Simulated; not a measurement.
Saddle point of C$_{2}$H$_{8}$SSi, closed shell (C₂H₈SSi (C[SiH](C)S) → C₂H₆Si (C[Si]C) + H₂S (still joined by a long Si–S bond); bonds formed: S2–H3; bonds broken: Si1–H3; bonds weakened to dative contacts: Si1–S2), PBE0-D4/def2-TZVP structure:

```json
{"atom": "Si1", "x (Å)": "-0.3822", "y (Å)": "-0.3414", "z (Å)": "0.7795"}
{"atom": "S2", "x (Å)": "1.3121", "y (Å)": "-1.8323", "z (Å)": "-0.6349"}
{"atom": "H3", "x (Å)": "0.5492", "y (Å)": "-1.9590", "z (Å)": "0.5934"}
{"atom": "C4", "x (Å)": "0.6610", "y (Å)": "1.2402", "z (Å)": "0.6986"}
{"atom": "C5", "x (Å)": "-1.5608", "y (Å)": "-0.1530", "z (Å)": "-0.6940"}
{"atom": "H6", "x (Å)": "2.3688", "y (Å)": "-1.4036", "z (Å)": "0.0743"}
{"atom": "H7", "x (Å)": "0.0351", "y (Å)": "2.0547", "z (Å)": "1.0858"}
{"atom": "H8", "x (Å)": "1.5459", "y (Å)": "1.1906", "z (Å)": "1.3361"}
{"atom": "H9", "x (Å)": "0.9593", "y (Å)": "1.5039", "z (Å)": "-0.3192"}
{"atom": "H10", "x (Å)": "-2.3813", "y (Å)": "0.4976", "z (Å)": "-0.3663"}
{"atom": "H11", "x (Å)": "-1.0954", "y (Å)": "0.3070", "z (Å)": "-1.5689"}
{"atom": "H12", "x (Å)": "-2.0115", "y (Å)": "-1.1045", "z (Å)": "-0.9845"}
```

Energies are electronic, without zero-point energy. Barriers and step energies count from the start structure reached by relaxing down the imaginary mode; all methods use the PBE0-D4 structures, on which another method's saddle can fall below an end. Computed with an electronic-structure code (basis: def2-TZVPP, with def2-QZVPP for the basis limit); correlated methods freeze the cores. B3LYP uses VWN-RPA correlation. Extrapolation: Hartree–Fock as exp(−7.88 √X), correlation as X^−2.97.

```
      method  barrier (eV)  step energy (eV)
       SPW92         2.583             2.510
      PBE-D4         2.610             2.486
     BLYP-D4         2.602             2.438
   r2SCAN-D4         2.887             2.733
      B97M-V             ?             2.708
     PBE0-D4         2.884             2.650
    B3LYP-D4         2.837             2.590
  r2SCAN0-D4         3.047             2.797
    BHLYP-D4             ?             2.762
CAM-B3LYP-D4         3.026             2.703
     wB97X-V             ?             2.764
     wB97M-V         2.973             2.621
      B2PLYP         2.974             2.690
    PBE-QIDH         3.114             2.795
  RPA on PBE         2.885             2.539
          HF         3.514             2.944
         MP2         3.098             2.771
        CCSD         3.087             2.694
     CCSD(T)         2.990             2.654
```

Problem. Fill in the withheld barriers. (An estimate is asked for; the value comes from the calculation.)

Solution. The calculation gives: B97M-V 2.900; wB97X-V 3.132; BHLYP-D4 3.137 eV. Each is the energy of the saddle less that of the start structure, by the same method.

For comparison, the barrier by CCSD(T) at an estimated basis limit (MP2 extrapolated from triple and quadruple zeta, plus CCSD(T) − MP2 in triple zeta) is 3.024 eV.

T1 diagnostic: at most 0.014. The restricted Hartree–Fock reference is unstable towards an unrestricted one at one or more of these structures.

Losses and insertions of silylenes and their heavier kin drive the gas-phase chemistry of silicon and germanium vapour deposition.

For scale, one of the runs: CCSD(T)/def2-TZVPP, 258 basis functions, launched by `dft run in.yaml --threads 4 --pin off --events-out ev --progress --plain --max-ram 9574MiB`. The run took 38 s on 4 CPU threads of an AMD EPYC 9R45 (shared host), with 5.6 GiB of host memory at its peak.
